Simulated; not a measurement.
Gas-phase electronic energies from the program, PBE0-D4/def2-TZVP geometries. CBS: MP2 limit from def2 TZ/QZ plus the TZ coupled-cluster correction, frozen cores. Functionals use def2-TZVPP. For Ga outer-core shells are correlated without core-valence functions, which leaves a few kJ/mol of doubt a bond. Scalar relativity is left out up to krypton. Each species was taken in one conformer, which may not be the lowest. Close contacts that the SMILES don't draw, and that count in the energies: O···Ga 2.33 Å in `C[B]([GaH2])CO`.

Reaction (redistribution): `C[B]([GaH2])CO` + `C[SiH](N)O` → `C[SiH](N)[GaH2]` + `CB(O)CO`

| level | ΔE (kJ/mol) |
| --- | --- |
| r2SCAN-D4 | -25.3 |
| PBE0-D4 | -35.5 |
| ωB97M-V | -25.6 |
| B2PLYP | -28.9 |
| HF/def2-TZVPP | -29.9 |
| CCSD/def2-TZVPP | -25.7 |
| CCSD(T)/def2-TZVPP | -25.3 |
| MP2/CBS(def2) | -18.1 |

**Question.** What does CCSD(T)/CBS give? (Best estimate.)

**Answer.** Computed: -22.4 kJ/mol. The listed levels differ from it by -2.9, -13.1, -3.2, -6.5, -7.5, -3.3, -2.9, 4.3 kJ/mol.

Largest T1 diagnostic among the species: 0.013.

From PBE to PBE0 (25 % exact exchange), in def2-TZVPP and without D4, ΔE moves by +3.0 kJ/mol. In def2-TZVPP, CCSD(T) changes the Hartree–Fock value by +4.5 kJ/mol (the triples alone add +0.3 kJ/mol) and MP2 changes it by +8.8 kJ/mol.

CCSD(T)/CBS has its own doubt, a few kJ/mol and more with outer-core shells, so smaller differences from it don't rank the levels.

Wall times of runs on species here (11 to 13 atoms): PBE0-D4/def2-TZVPP single point (4 runs), 2.4 to 4.2 s each on 2 to 4 threads, plus one NVIDIA H100 GPU for one of the runs; PBE0-D4/def2-TZVP vibrational analysis (3 runs), 89 s to 2.8 min each on 2 to 4 threads, plus one NVIDIA H100 GPU for one of the runs. They ran on AMD EPYC 7R13 or Arm Neoverse V1 (where recorded). Some hosts and some GPUs were shared, and the program was a development build.
